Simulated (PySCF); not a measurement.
**Telling isomers of C4H10N2OSi3 apart by NMR**

- σ from GIAO-PBE0/pcSseg-1
- structure optimised with GFN2-xTB
- run in PySCF 2.14
- no solvent model, non-relativistic, a single conformation, one averaged value for each set of equivalent atoms

Chemical shifts δ = σref − σ; TMS for 1H (σ = 31.72 ppm) and 13C (σ = 186.93 ppm), all at this level. Where no couplings were computed, multiplicities follow the n + 1 count of equivalent neighbours, and m marks all less simple cases (inequivalent or close neighbours, rings, F or P nearby). Acid and N–H amide carbonyl carbons lie up to 10 ppm further downfield in solution (hydrogen bonding). Shifts are as computed. Against solution values, carbons near 30 ppm lie about +3 ppm off and those near 130 ppm about +5 ppm. Of 1211 compounds with measured shifts, 218 miss one by over three times the rms of a fit or turn the order of signals round; such compounds aren't used in these exercises. OH and NH positions are gas-phase values without hydrogen bonding to other molecules.

(1) Tabulate the signals of `N#C[Si@H](C=O)/C=C\N([SiH3])[SiH3]`, `CC(=O)N[Si]1(C#N)[SiH2]C[SiH2]1` and their relative energies.

(2) What is the quickest way to tell N#C[Si@H](C=O)/C=C\N([SiH3])[SiH3] from CC(=O)N[Si]1(C#N)[SiH2]C[SiH2]1?

Answers

(1) 
```tsv
SMILES	carbon types	δC	δH	E rel. (kcal/mol)
N#C[Si@H](C=O)/C=C\N([SiH3])[SiH3]	1×C 3×CH	238.5, 167.0, 126.4, 83.4	12.00 (d, 1H), 7.09 (d, 1H), 4.95 (s, 6H), 4.85 (m, 1H), 4.36 (m, 1H)	53.7
CC(=O)N[Si]1(C#N)[SiH2]C[SiH2]1	2×C 1×CH2 1×CH3	181.1, 125.8, 23.8, -11.4	4.99 (m, 2H), 4.84 (m, 2H), 4.77 (br s, 1H), 2.16 (s, 3H), 1.03 (m, 1H), 0.50 (m, 1H)	0.0
```

Energies are electronic energies at PBE0/pcSseg-1 on these geometries, without zero-point or thermal terms, each for the one conformer computed, which needn't be the lowest.

(2) Both give the same number of carbon signals, but DEPT or the intensities differ. The first has a carbonyl carbon (CH) at 238.5 ppm, the second a methyl carbon α to a carbonyl (CH3) at 23.8 ppm. Their most deshielded carbons lie at 238.5 and 181.1 ppm. In the proton spectra the most deshielded non-exchanging signals are 12.00 (d, 1H) and 4.99 (m, 2H).

Time and hardware: of two timed runs behind this (PBE0/pcSseg-1 NMR shielding; inputs of 20 atoms), the shorter took 63 s of wall time and the longer 3.5 min, on one thread of Arm Neoverse V2 or Intel Xeon at 2.5 GHz. The hosts were shared with other jobs.
